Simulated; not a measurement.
Species: neutral astatine. Configuration: [Hg] 6p5.

All-electron calculation, scalar-relativistic Kohn-Sham, exchange-only r2SCAN, spin-unpolarised, spherical densities, finite nucleus; meta-GGA in the generalised Kohn-Sham scheme; Fermi nuclear charge, rms radius 5.5391 fm. Program: a radial shooting solver on a logarithmic mesh with Libxc functionals.

Energy parts (hartree):
total: -22857.3981
kinetic: 26102.1685
electron-nucleus: -57268.9584
Hartree: 8715.7386
exchange: -406.3468

Orbitals (lengths in bohr, moments of r in powers of bohr; <r^-3> diverges for s and p1/2; r(max) is where P^2 peaks):
orbital	occ.	eigenvalue (hartree)	<r^4>	<1/r>	r(max)	<r^-3>
1s	2	-3526.933	2.957e-07	107.2	0.009301	-
2s	2	-640.6067	0.00004199	25.23	0.05431	-
2p	6	-544.8917	0.00003575	21.86	0.04555	34190
3s	2	-156.7636	0.001493	9.354	0.1531	-
3p	6	-129.4914	0.001698	8.382	0.1540	8062
3d	10	-102.8456	0.001308	7.832	0.1258	952.0
4s	2	-37.20000	0.03175	4.038	0.3434	-
4p	6	-28.22614	0.04290	3.616	0.3633	2021
4d	10	-18.16552	0.05650	3.256	0.3683	213.6
4f	14	-7.17921	0.08128	2.881	0.3285	44.90
5s	2	-6.95064	0.7017	1.729	0.7378	-
5p	6	-4.37018	1.198	1.493	0.8202	403.6
5d	10	-1.45773	3.442	1.171	0.9633	30.93
6s	2	-0.69927	30.95	0.6505	1.731	-
6p	5	-0.22460	108.9	0.4818	2.177	38.87

The highest occupied level is 6p at -6.112 eV. Summed over all electrons, <r^2> = 77.24 bohr^2, which gives a Langevin (diamagnetic) susceptibility term of -61.2 x 10^-6 cm^3/mol. The density falls to 0.001 e/bohr^3 at r = 4.68 bohr. The electron density at the nucleus is 3.805e+06 e/bohr^3 (large components only).

The run behind this took 0.15 s of wall time on one thread (processor not recorded).
